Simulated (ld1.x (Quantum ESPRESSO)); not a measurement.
# Yb: TM pseudisation with PBE, scalar-relativistic reference atom.

```json
{
 "Element": "ytterbium (Yb)",
 "Generator": "ld1.x (Quantum ESPRESSO) 7.5",
 "Type": "norm-conserving Troullier–Martins (Kleinman–Bylander form)",
 "Functional": "PBE",
 "Relativity": "scalar-relativistic",
 "Frozen core": "[Kr] 4d10",
 "Valence charge": "24",
 "Reference configuration": "4f14 5s2 5p6 5d0 6s1 6p0 (charge +1)",
 "Partial waves": "5s (bound): rc 1.55 bohr; 5p (bound): rc 1.55 bohr; 4f (bound): rc 1.15 bohr; 5d (bound, empty): rc 2.65 bohr",
 "Local potential": "the d channel",
 "Core correction": "none"
}
```

Occupied shells without a wave of their own: 6s. They enter only through the test configuration that unscreens the potential.

All-electron outer shells of the reference configuration (PBE, scalar-relativistic, ld1.x):

| shell | level (eV) | outermost node (bohr) | outermost maximum (bohr) |
| --- | --- | --- | --- |
| 4p | -344.95 | 0.26 | 0.48 |
| 4d | -184.64 | 0.24 | 0.49 |
| 5s | -61.73 | 0.58 | 1.07 |
| 5p | -34.22 | 0.62 | 1.24 |
| 4f | -9.74 | – | 0.49 |
| 6s | -9.28 | 1.46 | 3.05 |
| 5d | -6.46 | 0.70 | 1.97 |
| 6p | -5.53 | 1.78 | 4.06 |

Is a potential produced?

No. ld1.x (Quantum ESPRESSO) 7.5 stopped with "run_pseudo: Errors in PS-KS equation": the pseudo-atom solver did not find the valence states with the expected number of nodes, which is the usual sign of a ghost state. Before that it printed "Warning: n=2, l=0 expected 1 nodes, found 2".

The run behind this lasted 0.77 s of wall time on one thread (processor not recorded).
